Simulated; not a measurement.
The numbers below are computed, except where a source is named.
Dispersion coefficients C6 (hartree bohr^6) between ground-configuration atoms and ions, from the Casimir-Polder integral (3/pi) of alpha_A(iw) alpha_B(iw). Level of theory: scalar-relativistic Kohn-Sham, LDA (Slater exchange, Perdew-Wang correlation), spin-polarised, spherical densities, finite nucleus; open shells are filled with parallel spins first (spin-orbit coupling, left out, can overturn this in heavy ions); Fermi nuclear charge, rms radius of each element as measured or else 0.836 A^(1/3) + 0.57 fm (a radial shooting solver on a logarithmic mesh with Libxc functionals). Response by self-consistent Sternheimer equations with the Hartree and adiabatic LDA kernel, the relativistic mass of each level held fixed and spin-orbit coupling left out. For heavy and open-shell atoms this level of theory can miss by tens of per cent.

\begin{tabular}{lrrrrr}
C6 & Ac2+ & P3+ & S & Tb+ & Os \\ \hline
Ac2+ & 459.9 &  &  &  &  \\
P3+ & 82.55 & 15.84 &  &  &  \\
S & 254.1 & 48.07 & 146.7 &  &  \\
Tb+ & 493.1 & 84.65 & 263.5 & 544.5 &  \\
Os & 513.5 & 93.46 & 287.3 & 546.1 & 576.2 \\
\end{tabular}

Static polarisabilities (bohr^3): Ac2+ ([Rn] 7s1) 49.94, P3+ ([Ne] 3s2) 6.412, S ([Ne] 3s2 3p4) 21.26, Tb+ ([Xe] 4f9 6s1) 65.80, Os ([Xe] 4f14 5d6 6s2) 51.37. The combination rule 2 Ca Cb / ((alpha_b/alpha_a) Ca + (alpha_a/alpha_b) Cb) gives 285.1 for Os-S, against 287.3 from the integral.

Time and hardware: 5 timed runs behind this took 0.28 to 2.4 s of wall time each (median 2.3 s), on one thread (processor not recorded).
